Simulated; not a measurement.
Reactions of `O[CH2][GaH2]`.

Gas-phase electronic energies from the program, PBE0-D4/def2-TZVP geometries. CCSD(T)/CBS adds triple-zeta CCSD(T) − MP2 to the extrapolated MP2 energy (def2 sets, frozen cores). This one scheme is used for every species. Double bonds are as drawn, so ΔE can hold a change between cis and trans. For Br, Ga outer-core shells are correlated without core-valence functions, which leaves a few kJ/mol of doubt a bond. Scalar relativity is left out up to krypton. One conformer a species, not always the lowest. Close contacts that the SMILES don't draw, and that count in the energies: Ga···N 2.25 Å in `F[SiH2]/N=[CH]/[GaH2]`.

| reaction | CCSD(T)/CBS(def2) (eV) |
| --- | --- |
| `O[CH2][GaH2]` + `C=N[SiH2]F` → `F[SiH2]/N=[CH]/[GaH2]` + CH₃OH | -0.22 |
| `O[CH2][GaH2]` + `OCC(F)(F)F` → `FC(F)(F)C[O][GaH2]` + CH₃OH | -1.10 |
| `O[CH2][GaH2]` + `[OH][AlH2]` → `[AlH2][O][GaH2]` + CH₃OH | -1.17 |
| `O[CH2][GaH2]` + `PP` → `P[PH][GaH2]` + CH₃OH | -0.89 |
| `O[CH2][GaH2]` + `[AlH3]` → `[AlH2][CH2][GaH2]` + H₂O | ? |
| `O[CH2][GaH2]` + `NC=C=O` → `O=C=CNCO` + `[GaH3]` | ? |
| `O[CH2][GaH2]` + HCl → `[Cl][GaH2]` + CH₃OH | -1.66 |
| `O[CH2][GaH2]` + HBr → `[GaH2][Br]` + CH₃OH | -1.78 |
| `O[CH2][GaH2]` + CH₃OH → `CO[CH2][GaH2]` + H₂O | -0.26 |
| `O[CH2][GaH2]` + `N=CF` → `OC/N=C\F` + `[GaH3]` | ? |

Question: Fill in the missing values. (Estimate.)

Answer: The calculation gave: `O[CH2][GaH2]` + `[AlH3]` → `[AlH2][CH2][GaH2]` + H₂O: -1.59 eV; `O[CH2][GaH2]` + `NC=C=O` → `O=C=CNCO` + `[GaH3]`: +0.22 eV; `O[CH2][GaH2]` + `N=CF` → `OC/N=C\F` + `[GaH3]`: +0.09 eV.

Largest T1 diagnostic: 0.015, for `NC=C=O`.

Wall times of runs on species here (2 to 11 atoms): PBE0-D4/def2-TZVP relaxation (23 runs), 0.65 s to 2 min each; PBE0-D4/def2-TZVP vibrational analysis (21 runs), 0.8 s to 4.6 min each. They ran on 2 to 4 threads of various AMD EPYC, Arm Neoverse and Intel Xeon processors (where recorded). Some hosts were shared, and the program was a development build.
